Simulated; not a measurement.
Ideal-gas functions of B₂H₄OS (`OBBS`) at 500 K and 1 bar, from a frequency run at PBE0-D4/def2-TZVP.

Molar mass 73.72 g/mol, point group C1 (symmetry number 1), electronic degeneracy 1, moments of inertia 25.194, 198.615, 210.372 u Å². Harmonic wavenumbers (cm⁻¹, unscaled): 79, 193, 252, 519, 578, 693, 795, 816, 866, 941, 1000, 1084, 1190, 1393, 2513, 2618, 2687, 3866.

Use S(trans) = R[1.5 ln M + 2.5 ln T − 1.1517]; rotational temperatures θ = 24.2544 K / I; S(rot) = R[ln(√π/σ · √(T³/θAθBθC)) + 1.5]; for each mode x = 1.438777 ν̃/T, S = R[x/(eˣ − 1) − ln(1 − e⁻ˣ)] and H = RT x/(eˣ − 1); 1 cm⁻¹ = 0.0119627 kJ/mol; R = 8.31446 J/(mol·K).

By hand: the entropy, in J/(mol·K).

Translation 173.2. Rotation: θ = 0.9627, 0.1221, 0.1153 K, giving 112.6. Vibration, mode by mode: 20.65, 13.31, 11.17, 5.71, 4.98, 3.83, 3.04, 2.90, 2.59, 2.18, 1.91, 1.57, 1.23, 0.77, 0.05, 0.04, 0.03, 0.00, in all 76.0. Electronic 0.0. Sum 361.8 J/(mol·K).

By hand: H − E and G − E in kJ/mol, counted from the electronic energy.

Zero-point energy ½ × 22083 × 0.0119627 = 132.1; thermal vibration 20.4; translation, rotation and pV give 4 RT = 16.6. H − E = 169.1 kJ/mol, and G − E = 169.1 − 500 × 361.8/1000 = -11.8 kJ/mol.

Vibration gives 21 % of the entropy, 20.6 J/(mol·K) of it from the mode under 150 cm⁻¹: soft modes count most, and the harmonic formula is weakest for them. The sum counts one conformer and one mirror image; others add a mixing term.

Wall-clock times of runs on this molecule (8 atoms): PBE0-D4/def2-TZVP relaxation, 20 s; PBE0-D4/def2-TZVP vibrational analysis, 73 s. They ran on 2 threads of Arm Neoverse V2. The hosts were shared, and the program was a development build.
